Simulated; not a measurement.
Rn3+, 83 electrons, occupied as [Xe] 4f14 5d10 6s1.5 6p3 5f0.5 (fractional occupations, a model configuration). Calculated with a radial shooting solver on a logarithmic mesh with Libxc functionals: scalar-relativistic Kohn-Sham, r2SCAN, spin-polarised, spherical densities, finite nucleus; open shells are filled with parallel spins first (spin-orbit coupling, left out, can overturn this in heavy ions); meta-GGA in the generalised Kohn-Sham scheme; Fermi nuclear charge, rms radius 5.6915 fm.

Radial electron density D(r) = 4 pi r^2 rho(r):

```
   r/bohr * D(r) (the largest magnitude, 165, reaches the edge; | marks zero)
0.0006786 |  *
  0.00079 |   *
0.0009197 |    *
 0.001071 |     *
 0.001246 |      *
 0.001451 |        *
 0.001689 |         *
 0.001966 |            *
 0.002289 |              *
 0.002665 |                 *
 0.003103 |                    *
 0.003612 |                       *
 0.004205 |                           *
 0.004895 |                              *
 0.005699 |                                  *
 0.006634 |                                    *
 0.007723 |                                      *
 0.008991 |                                       *
  0.01047 |                                       *
  0.01219 |                                      *
  0.01419 |                                     *
  0.01651 |                                   *
  0.01923 |                                   *
  0.02238 |                                    *
  0.02606 |                                       *
  0.03033 |                                           *
  0.03531 |                                                 *
  0.04111 |                                                     *
  0.04786 |                                                      *
  0.05572 |                                                    *
  0.06486 |                                               *
  0.07491 |                                           *
   0.0872 |                                          *
   0.1015 |                                              *
   0.1182 |                                                  *
   0.1376 |                                                   *
   0.1602 |                                             *
   0.1865 |                                    *
   0.2171 |                              *
   0.2527 |                              *
   0.2942 |                                  *
   0.3425 |                                   *
   0.3987 |                              *
   0.4642 |                     *
   0.5404 |              *
   0.6291 |           *
   0.7323 |         *
   0.8526 |        *
   0.9925 |      *
    1.155 |    *
    1.345 |  *
    1.566 | *
    1.823 | *
    2.122 |*
    2.471 |*
    2.876 *
    3.348 *
    3.898 *
    4.538 *
    5.283 *
     6.15 *
     7.16 *
    8.335 *
```

D(r) has 4 maxima, at r = 0.00974, 0.0464, 0.129, 0.326 bohr, and minima at 0.0192, 0.0825, 0.231 bohr, inside which lie 1.86, 10.92, 30.00 electrons.

The calculation behind this took 0.33 s (wall time) on one thread (processor not recorded).
